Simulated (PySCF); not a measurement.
## Two-component Hartree-Fock for Pu²⁺ (plutonium, charge +2)

Start: [Rn] 5f6; 5f5/2 filled at m_j = -5/2, -3/2, -1/2, +1/2, +3/2, +5/2. Calculated with PySCF 2.14 in dyall-v2z: generalised Hartree-Fock with the X2C-1e Hamiltonian and a Gaussian nucleus; one run each with spin-orbit coupling (SO) switched off, then screened by Boettger's factors.

```
spinor shell  electrons  ε, spin-free (eV)  ε, screened SO (eV)  weight of nominal j (screened SO)  rms radius, screened SO (bohr)
       1s1/2          2          -122589.7            -122498.2                              1.000                          0.0148
       2s1/2          2           -23301.9             -23272.5                              1.000                          0.0599
       2p1/2          2           -19280.6             -22437.4                              1.000                          0.0501
       2p3/2          4           -19280.6             -18175.4                              1.000                          0.0599
       3s1/2          2            -6020.7              -6010.8                              1.000                           0.153
       3p1/2          2            -4897.0              -5631.0                              1.000                           0.145
       3p3/2          4            -4897.0              -4632.0                              1.000                           0.164
       3d3/2          4            -3921.5              -4038.6                              1.000                           0.143
       3d5/2          6            -3921.5              -3837.0                              1.000                           0.148
       4s1/2          2            -1608.2              -1604.8                              1.000                           0.329
       4p1/2          2            -1235.9              -1431.1                              1.000                           0.328
       4p3/2          4            -1235.9              -1164.2                              1.000                           0.365
       4d3/2          4            -859.21              -887.77                              1.000                           0.364
       4d5/2          6            -859.21              -837.67                              1.000                           0.375
       4f5/2          6            -465.84              -471.90                              0.996                           0.364
       4f7/2          8            -465.84              -458.20                              0.997                           0.370
       5s1/2          2            -383.19              -382.07                              1.000                           0.682
       5p1/2          2            -264.30              -311.78                              0.998                           0.710
       5p3/2          4            -264.30              -246.40                              0.999                           0.789
       5d3/2          4            -134.29              -142.77                              0.898                           0.896
       5d5/2          6            -134.29              -127.73                              0.932                           0.912
       6s1/2          2            -71.672              -71.508                              1.000                            1.54
       6p1/2          2            -40.917              -49.842                              0.971                            1.70
       6p3/2          4            -40.917              -37.679                              0.985                            1.96
       5f5/2          6            -22.583              -22.365                              0.661                            1.48
```

```
   quantity     spin-free   screened SO
E (hartree)  -29539.52222  -29638.46175
        M_J             0             0
       ⟨J²⟩         6.025         4.350
       ⟨L²⟩        12.016        11.344
       ⟨S²⟩        12.009        11.311
```

The determinant has a definite M_J but mixes levels of different J.

Each row is a mean over spinors that exchange with the open shell spreads, by up to 5.280 eV (5d5/2).

Rows whose weight is well below 1 are mixtures of j = l ± 1/2: exchange outweighs spin-orbit coupling there, and the label is only the starting occupation.

Breit and QED terms are absent; they matter most for the inner s and p1/2 levels.

Densities and radii are taken from the X2C orbitals without a picture-change correction, which distorts them close to the nucleus.

Without spin-orbit coupling the j labels of p, d and f shells carry no meaning; the spin-free column gives the mean over the occupied spinors of each nl shell.

Time and hardware: of two timed runs behind this, the shorter took 32 s of wall time and the longer 1.7 min, on 8 threads of AMD EPYC 9R45. The hosts were shared with other jobs, which can slow a run. Work shared with other runs, such as the integrals, isn't counted.
